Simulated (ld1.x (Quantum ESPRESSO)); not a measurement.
**Ta: TM pseudisation with PBE, scalar-relativistic reference atom.**

Input for ld1.x (Quantum ESPRESSO) 7.5:

```
&input
   title='Ta', zed=73., rel=1, dft='PBE', iswitch=3,
   config='[Xe] 4f14 5d3 6s1 6p1',
   nld=3, rlderiv=2.75, eminld=-7.0, emaxld=5.0, deld=0.02
 /
 &inputp
   pseudotype=2, tm=.true., lloc=-1, rcloc=1.55,
   nlcc=.true., rcore=0.80,
   file_pseudopw='Ta.UPF', file_wfcaegen='ae.wfc', file_wfcncgen='nc.wfc', file_beta='beta', file_chi='chi'
 /
3
5S  1  0   2.00   0.00  1.20  1.20  0.0
5P  2  1   6.00   0.00  1.45  1.45  0.0
5D  3  2   3.00   0.00  2.55  2.55  0.0
 &test
   configts(1)='5s2 5p6 5d3 6s1 6p1'
 /
```

Command:

```bash
ld1.x < Ta.in > Ta.out
```

Resulting log (shortened: banner, matrices, multipoles, cross overlaps and the repeated all-electron block are left out):

```
Program LD1 v.7.5
     --------------------------- All-electron run ----------------------------

     Ta
     scalar relativistic calculation

     atomic number is 73.00
     dft =PBE   lsd =0 sic =0 latt =0  beta=0.20 tr2=1.0E-14
     Exchange-correlation= PBE
                           (   1   4   3   4   0   0   0)
     mesh =1273 r(mesh) = 100.43799 a.u. xmin = -7.00 dx = 0.01250
     1 Ry =  13.60569312 eV, c = 137.03599908

     n l     nl                  e(Ry)          e(Ha)          e(eV)
     1 0     1S 1( 2.00)     -4951.8738     -2475.9369    -67373.6757
     2 0     2S 1( 2.00)      -850.8668      -425.4334    -11576.6320
     2 1     2P 1( 6.00)      -745.5883      -372.7942    -10144.2456
     3 0     3S 1( 2.00)      -195.0059       -97.5030     -2653.1910
     3 1     3P 1( 6.00)      -163.6983       -81.8492     -2227.2292
     4 0     4S 1( 2.00)       -39.8481       -19.9241      -542.1610
     4 1     4P 1( 6.00)       -29.5802       -14.7901      -402.4585
     3 2     3D 1(10.00)      -127.1928       -63.5964     -1730.5456
     5 0     5S 1( 2.00)        -5.4778        -2.7389       -74.5297
     5 1     5P 1( 6.00)        -3.0080        -1.5040       -40.9265
     4 2     4D 1(10.00)       -16.4429        -8.2215      -223.7173
     4 3     4F 1(14.00)        -1.9276        -0.9638       -26.2268
     5 2     5D 1( 3.00)        -0.3595        -0.1797        -4.8911
     6 0     6S 1( 1.00)        -0.4709        -0.2354        -6.4069
     6 1     6P 1( 1.00)        -0.1543        -0.0772        -2.0998

     final scf error:  5.8E-15 reached in  29 iterations

     Etot =  -31208.820510 Ry,  -15604.410255 Ha, -424617.634590 eV

     Ekin =   34295.915144 Ry,   17147.957572 Ha,  466619.696815 eV
     Encl =  -77075.271791 Ry,  -38537.635895 Ha,-1048662.495356 eV
     Eh   =   12200.607313 Ry,    6100.303656 Ha,  165997.719013 eV
     Exc  =    -630.071176 Ry,    -315.035588 Ha,   -8572.555061 eV

     normalization and overlap integrals

     s(1S/1S) =  1.000000  <r> =   0.0187  <r2> =    0.0005  r(max) =   0.0116
     s(2S/2S) =  1.000000  <r> =   0.0789  <r2> =    0.0074  r(max) =   0.0670
     s(2P/2P) =  1.000000  <r> =   0.0706  <r2> =    0.0061  r(max) =   0.0549
     s(3S/3S) =  1.000000  <r> =   0.2048  <r2> =    0.0479  r(max) =   0.1891
     s(3P/3P) =  1.000000  <r> =   0.2049  <r2> =    0.0487  r(max) =   0.1868
     s(4S/4S) =  1.000000  <r> =   0.4587  <r2> =    0.2376  r(max) =   0.4315
     s(4P/4P) =  1.000000  <r> =   0.4877  <r2> =    0.2706  r(max) =   0.4480
     s(3D/3D) =  1.000000  <r> =   0.1856  <r2> =    0.0404  r(max) =   0.1529
     s(5S/5S) =  1.000000  <r> =   1.1001  <r2> =    1.3609  r(max) =   0.9847
     s(5P/5P) =  1.000000  <r> =   1.2930  <r2> =    1.8990  r(max) =   1.1298
     s(4D/4D) =  1.000000  <r> =   0.5231  <r2> =    0.3173  r(max) =   0.4593
     s(4F/4F) =  1.000000  <r> =   0.6394  <r2> =    0.5208  r(max) =   0.4424
     s(5D/5D) =  1.000000  <r> =   2.1836  <r2> =    5.8395  r(max) =   1.5637
     s(6S/6S) =  1.000000  <r> =   3.2301  <r2> =   11.8838  r(max) =   2.7443
     s(6P/6P) =  1.000000  <r> =   4.6928  <r2> =   25.6012  r(max) =   3.7511

     ------------------------ End of All-electron run ------------------------

     --------------------- Generating NC pseudopotential ---------------------

      Generating local potential from pseudized AE potential:
      Matching radius rcloc =   1.5500

      Local pseudo, rcloc= 1.544 Estimated cut-off energy=    10.47 Ry

      Computing core charge for nlcc:

       r > 0.81 : true rho core
       r < 0.81 : rho core = a sin(br)/r    a=  48.92  b=   3.25

      Integrated core pseudo-charge :  19.31

      Wfc   5S  rcut= 1.203  Using Troullier-Martins method

      Wfc   5P  rcut= 1.433  Using Troullier-Martins method

      Wfc   5D  rcut= 2.546  Using Troullier-Martins method

     ------------------- End of pseudopotential generation -------------------

     Computing logarithmic derivative in   2.76160
     Computing logarithmic derivative in   2.76160
     Computing the partial wave expansion
     R is outside the sphere for l=    0 j= 0.00
     R is outside the sphere for l=    1 j= 0.00
     R is outside the sphere for l=    2 j= 0.00

     ---------------------- Testing the pseudopotential ----------------------

     Ta
     scalar relativistic calculation

     atomic number is 73.00   valence charge is 13.00
     dft =PBE   lsd =0 sic =0 latt =0  beta=0.20 tr2=1.0E-14
     mesh =1273 r(mesh) = 100.43799 xmin = -7.00 dx = 0.01250

     n l     nl             e AE (Ry)        e PS (Ry)    De AE-PS (Ry)
     1 0     5S   1( 2.00)       -5.47783       -5.47790        0.00007
     2 1     5P   1( 6.00)       -3.00804       -3.00807        0.00003
     3 2     5D   1( 3.00)       -0.35949       -0.35949        0.00000
     2 0     6S   1( 1.00)       -0.47090       -0.46956       -0.00134
     3 1     6P   1( 1.00)       -0.15433       -0.15519        0.00087

     eps = 7.2E-15  iter = 12

     Etot =  -31208.820510 Ry,  -15604.410255 Ha, -424617.634590 eV
     Etotps =  -162.333492 Ry,     -81.166746 Ha,   -2208.659674 eV

     Ekin =      35.119645 Ry,      17.559822 Ha,     477.827111 eV
     Encl =    -233.036046 Ry,    -116.518023 Ha,   -3170.616927 eV
     Ehrt =      88.344717 Ry,      44.172358 Ha,    1201.991106 eV
     Ecxc =     -63.829710 Ry,     -31.914855 Ha,    -868.447452 eV
     (Ecc =     -45.725141 Ry,     -22.862570 Ha,    -622.122232 eV)
     Epseu=      11.067903 Ry,       5.533951 Ha,     150.586487 eV

     ---------------------- End of pseudopotential test ----------------------
```

ld1.x takes every shell without a wave as core, so the model core holds the 6p, 6s electrons as well and exchange and correlation see them twice. This cancels in the reference configuration, but the file is broken for other ones, and its errors say nothing about a proper core correction.

Generation and configuration tests took about 3 s on one core of a shared server CPU.

Transferability test of the new file with ld1.x, input:

```
&input
   title='Ta', zed=73., rel=1, dft='PBE', iswitch=2,
   config='[Xe] 4f14 5d3 6s1 6p1'
 /
 &test
   file_pseudo='Ta.UPF', nconf=8,
   configts(1)='5s2 5p6 5d3 6s1 6p1',
   configts(2)='5s2 5p6 5d3 6s2 6p0',
   configts(3)='5s2 5p6 5d3 6s1 6p0',
   configts(4)='5s2 5p6 5d3 6s0 6p0',
   configts(5)='5s2 5p6 5d4 6s1 6p0',
   configts(6)='5s2 5p6 5d1 6s0 6p0',
   configts(7)='5s2 5p6 5d2 6s2 6p1',
   configts(8)='5s2 5p6 5d2 6s0 6p0'
 /
```

```bash
ld1.x < Ta.test.in > Ta.test.out
```

Pseudopotential blocks of its output, shortened (energy terms left out):

```
     ---------------------- Testing the pseudopotential ----------------------

     n l     nl             e AE (Ry)        e PS (Ry)    De AE-PS (Ry)
     1 0     5S   1( 2.00)       -5.47783       -5.47790        0.00007
     2 1     5P   1( 6.00)       -3.00804       -3.00807        0.00003
     3 2     5D   1( 3.00)       -0.35949       -0.35949        0.00000
     2 0     6S   1( 1.00)       -0.47090       -0.46956       -0.00134
     3 1     6P   1( 1.00)       -0.15433       -0.15519        0.00087

     eps = 7.2E-15  iter = 12

     Etot =  -31208.820510 Ry,  -15604.410255 Ha, -424617.634589 eV
     Etotps =  -162.333492 Ry,     -81.166746 Ha,   -2208.659674 eV

     ---------------------- End of pseudopotential test ----------------------

          ---------------------- Testing the pseudopotential ----------------------

     n l     nl             e AE (Ry)        e PS (Ry)    De AE-PS (Ry)
     1 0     5S   1( 2.00)       -5.36556       -5.36980        0.00425
     2 1     5P   1( 6.00)       -2.89574       -2.90008        0.00434
     3 2     5D   1( 3.00)       -0.26390       -0.26678        0.00287
     2 0     6S   1( 2.00)       -0.40000       -0.40053        0.00053
     3 1     6P   1( 0.00)       -0.10225       -0.10830        0.00605  !

     eps = 5.2E-15  iter = 12

     Etot =  -31209.127623 Ry,  -15604.563811 Ha, -424621.813070 eV
     Etotps =  -162.637197 Ry,     -81.318598 Ha,   -2212.791791 eV
     dEtot_ae =      -0.307113 Ry
     dEtot_ps =      -0.303705 Ry,   Delta E=      -0.003408 Ry

     ---------------------- End of pseudopotential test ----------------------

          ---------------------- Testing the pseudopotential ----------------------

     n l     nl             e AE (Ry)        e PS (Ry)    De AE-PS (Ry)
     1 0     5S   1( 2.00)       -5.89499       -5.90774        0.01276  !
     2 1     5P   1( 6.00)       -3.42663       -3.43853        0.01190  !
     3 2     5D   1( 3.00)       -0.77071       -0.78268        0.01198  !
     2 0     6S   1( 1.00)       -0.85403       -0.86921        0.01518  !
     3 1     6P   1( 0.00)       -0.48603       -0.50922        0.02319  !

     eps = 1.7E-15  iter = 17

     Etot =  -31208.505287 Ry,  -15604.252643 Ha, -424613.345757 eV
     Etotps =  -162.007170 Ry,     -81.003585 Ha,   -2204.219835 eV
     dEtot_ae =       0.315223 Ry
     dEtot_ps =       0.326322 Ry,   Delta E=      -0.011099 Ry

     ---------------------- End of pseudopotential test ----------------------

          ---------------------- Testing the pseudopotential ----------------------

     n l     nl             e AE (Ry)        e PS (Ry)    De AE-PS (Ry)
     1 0     5S   1( 2.00)       -6.50856       -6.52791        0.01935  !
     2 1     5P   1( 6.00)       -4.03906       -4.05673        0.01768  !
     3 2     5D   1( 3.00)       -1.34589       -1.36638        0.02049  !
     2 0     6S   1( 0.00)       -1.35483       -1.38625        0.03142  !
     3 1     6P   1( 0.00)       -0.92183       -0.96705        0.04522  !

     eps = 5.1E-16  iter =  9

     Etot =  -31207.404855 Ry,  -15603.702428 Ha, -424598.373628 eV
     Etotps =  -160.882761 Ry,     -80.441381 Ha,   -2188.921481 eV
     dEtot_ae =       1.415655 Ry
     dEtot_ps =       1.450730 Ry,   Delta E=      -0.035076 Ry

     ---------------------- End of pseudopotential test ----------------------

          ---------------------- Testing the pseudopotential ----------------------

     n l     nl             e AE (Ry)        e PS (Ry)    De AE-PS (Ry)
     1 0     5S   1( 2.00)       -5.24177       -5.24748        0.00571  !
     2 1     5P   1( 6.00)       -2.78132       -2.78677        0.00545  !
     3 2     5D   1( 4.00)       -0.19436       -0.19940        0.00504  !
     2 0     6S   1( 1.00)       -0.36482       -0.36931        0.00450
     3 1     6P   1( 0.00)       -0.08930       -0.09775        0.00845  !

     eps = 5.1E-15  iter = 17

     Etot =  -31208.973730 Ry,  -15604.486865 Ha, -424619.719258 eV
     Etotps =  -162.484383 Ry,     -81.242192 Ha,   -2210.712655 eV
     dEtot_ae =      -0.153220 Ry
     dEtot_ps =      -0.150891 Ry,   Delta E=      -0.002329 Ry

     ---------------------- End of pseudopotential test ----------------------

          ---------------------- Testing the pseudopotential ----------------------

     n l     nl             e AE (Ry)        e PS (Ry)    De AE-PS (Ry)
     1 0     5S   1( 2.00)       -8.44572       -8.47706        0.03134  !
     2 1     5P   1( 6.00)       -5.92581       -5.95358        0.02777  !
     3 2     5D   1( 1.00)       -3.02439       -3.04936        0.02497  !
     2 0     6S   1( 0.00)       -2.70378       -2.74418        0.04040  !
     3 1     6P   1( 0.00)       -2.09820       -2.16730        0.06909  !

     eps = 5.9E-15  iter =  9

     Etot =  -31203.094456 Ry,  -15601.547228 Ha, -424539.727651 eV
     Etotps =  -156.526854 Ry,     -78.263427 Ha,   -2129.656340 eV
     dEtot_ae =       5.726054 Ry
     dEtot_ps =       5.806638 Ry,   Delta E=      -0.080584 Ry

     ---------------------- End of pseudopotential test ----------------------

          ---------------------- Testing the pseudopotential ----------------------

     n l     nl             e AE (Ry)        e PS (Ry)    De AE-PS (Ry)
     1 0     5S   1( 2.00)       -5.63717       -5.63920        0.00203
     2 1     5P   1( 6.00)       -3.15435       -3.15652        0.00217
     3 2     5D   1( 2.00)       -0.45271       -0.45298        0.00027
     2 0     6S   1( 2.00)       -0.51556       -0.51128       -0.00429
     3 1     6P   1( 1.00)       -0.17252       -0.17120       -0.00132

     eps = 4.4E-15  iter = 14

     Etot =  -31208.908170 Ry,  -15604.454085 Ha, -424618.827270 eV
     Etotps =  -162.418570 Ry,     -81.209285 Ha,   -2209.817221 eV
     dEtot_ae =      -0.087660 Ry
     dEtot_ps =      -0.085078 Ry,   Delta E=      -0.002582 Ry

     ---------------------- End of pseudopotential test ----------------------

          ---------------------- Testing the pseudopotential ----------------------

     n l     nl             e AE (Ry)        e PS (Ry)    De AE-PS (Ry)
     1 0     5S   1( 2.00)       -7.42588       -7.44899        0.02311  !
     2 1     5P   1( 6.00)       -4.93499       -4.95579        0.02080  !
     3 2     5D   1( 2.00)       -2.14090       -2.16305        0.02215  !
     2 0     6S   1( 0.00)       -1.99759       -2.03377        0.03618  !
     3 1     6P   1( 0.00)       -1.47763       -1.53413        0.05650  !

     eps = 9.9E-15  iter =  9

     Etot =  -31205.670024 Ry,  -15602.835012 Ha, -424574.770038 eV
     Etotps =  -159.126372 Ry,     -79.563186 Ha,   -2165.024581 eV
     dEtot_ae =       3.150486 Ry
     dEtot_ps =       3.207120 Ry,   Delta E=      -0.056634 Ry

     ---------------------- End of pseudopotential test ----------------------
```
